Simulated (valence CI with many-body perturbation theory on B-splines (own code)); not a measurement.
## E1 line list for Lr

Method: configuration interaction combined with many-body perturbation theory (CI+MBPT): three valence electrons over a frozen Dirac-Fock core [Rn] 5f14, a basis of 9 s, 9 p, 10 d, 8 f, 5 g, 3 h, 1 i functions for each j, with the one-electron correlation potential Σ1, the two-electron term Σ2, the three-electron term Σ3, Breit, model QED; selected CI, second order for the rest, scaled by the run's own slope (own B-spline code, finite nucleus).

With an open or low-lying d shell, typical errors are a few hundred cm⁻¹, and configurations can be misplaced against each other by 1,000 to 3,000.

Lines 101 to 115 of 115 in falling wavelength, among levels below 33324 cm⁻¹, chosen from the strongest by gf and those to the six lowest levels. Wavelengths and rates use the calculated energies, so an error of 400 cm⁻¹ moves a line at 3612 Å by 1.4 % and its rate by three times that or more. Electric multipoles are in the length gauge, E1 and E2 with the static RPA response of the core. Weak lines are less certain than strong ones. Lines between different terms over intervals too small for the method are left out, as are lines whose strength nearly cancels. Where a level lies close to another of its J and parity, the split of strength between their lines is uncertain. The highest levels of a list are the least certain.

Names give the largest LS component (configuration and term), which can be under half, so a name can repeat, a term be missing and a line seem to break the LS rules; names also repeat where a configuration has a term twice.

```tsv
λ vac (Å)	Upper	Lower	A (s⁻¹)	log gf	Branch %
3612	6d7s7p ⁴D°_7/2	6d7s² ²D_5/2	1.46e+05	-2.64	22.0
3579	6d²7s ⁴P_3/2	7s²7p ²P°_1/2	2.68e+05	-2.69	72.9
3493	7s²7d ²D_3/2	7s²7p ²P°_1/2	6.16e+07	-0.35	82.8
3492	6d7s7p ²F°_5/2	6d7s² ²D_5/2	1.23e+07	-0.87	14.5
3479	6d7s7p ²D°_3/2	6d7s² ²D_3/2	4.66e+07	-0.47	97.5
3477	6f7s² ²F°_5/2	6d7s² ²D_5/2	5.19e+04	-3.25	0.5
3473	6f7s² ²F°_7/2	6d7s² ²D_5/2	1.07e+07	-0.81	53.6
3454	6d7s7p ⁴D°_5/2	6d7s² ²D_3/2	9.42e+06	-1.00	89.0
3262	7s²9s ²S_1/2	7s²7p ²P°_1/2	7.59e+06	-1.62	42.8
3236	6d7s7p ⁴P°_1/2	6d7s² ²D_3/2	1.68e+06	-2.28	74.7
3207	6d7s7p ⁴P°_3/2	6d7s² ²D_3/2	7.58e+05	-2.33	40.6
3176	6d²7s ²D_3/2	7s²7p ²P°_1/2	4.69e+07	-0.55	99.2
3130	7s²9p ²P°_1/2	6d7s² ²D_3/2	2.35e+07	-1.16	86.8
3104	6d7s7p ²F°_5/2	6d7s² ²D_3/2	7.16e+07	-0.21	84.5
3092	6f7s² ²F°_5/2	6d7s² ²D_3/2	3.86e+05	-2.48	3.7
```

Problem. How does gf follow from A for the line at 3493 Å?

Solution. gf = 1.4992 × (2J+1)_upper × A / σ², with σ = 28625 cm⁻¹ and 2J+1 = 4: gf = 0.451.

Timing: the run behind this took 3.4 min (wall time) on one thread of Intel Xeon at 2.3 GHz. The host was shared, so the time is rough.
